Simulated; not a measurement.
Two isomers of CH5FOSSi: A = `OC(F)S[SiH3]`, B = `C[Si](O)(F)S`.

Program: an electronic-structure code. Geometries: PBE0-D4/def2-TZVP. ΔE: electronic, gas phase. CBS: MP2 limit from def2 TZ/QZ plus the TZ coupled-cluster correction, frozen cores. DFT in def2-TZVPP. B3LYP here is the variant with VWN-RPA as its local correlation; programs differ in this. Each species was taken in one conformer, which may not be the lowest.

(1) Which is lower in electronic energy at CCSD(T)/CBS, and by how much? (Estimate.)

(2) Give E(B) − E(A) in kcal/mol with MP2/def2-TZVPP, B3LYP, r2SCAN-D4, B2PLYP, CCSD(T)/def2-SVP, B3LYP-D4, HF/def2-TZVPP. (Estimate.)

(3) Does the order hold for the free energy at 298.15 K (harmonic terms from PBE0-D4)? (An estimate is asked.)

Largest T1 diagnostic: 0.012.

Answers

(1) The calculation gave: B, by 107.0 kcal/mol.

(2) The program gave: MP2/def2-TZVPP -109.2, B3LYP -103.0, r2SCAN-D4 -104.0, B2PLYP -105.6, CCSD(T)/def2-SVP -92.4, B3LYP-D4 -103.3, HF/def2-TZVPP -107.0. None reverses the order clearly.

(3) The program gave: Yes: G(B) − G(A) = -106.1 kcal/mol, for one conformer each. Modes under 60 cm⁻¹, often nearly free rotors, make the harmonic entropy too high.

From BLYP to BHLYP (50 % exact exchange), in def2-TZVPP and without D4, E(B) − E(A) moves by −6.8 kcal/mol. Leaving LDA and LC-ωPBE aside and taking each functional with its dispersion term where it has one, the values, not all of them listed here, spread over 10.2 kcal/mol, from BHLYP-D4 to revPBE-D4.

Wall times of runs on species here (10 atoms): revPBE-D4/def2-TZVPP single point (2 runs), 1.9 to 3 s each; PBE0-D4/def2-TZVPP single point (2 runs), 3.1 to 4.6 s each; B3LYP-D4/def2-TZVPP single point (2 runs), 4.7 to 6.5 s each; CCSD(T)/def2-TZVPP single point (2 runs), 2.5 to 3.1 min each. They ran on 4 threads of Arm Neoverse V1. The hosts were shared, and the program was a development build.
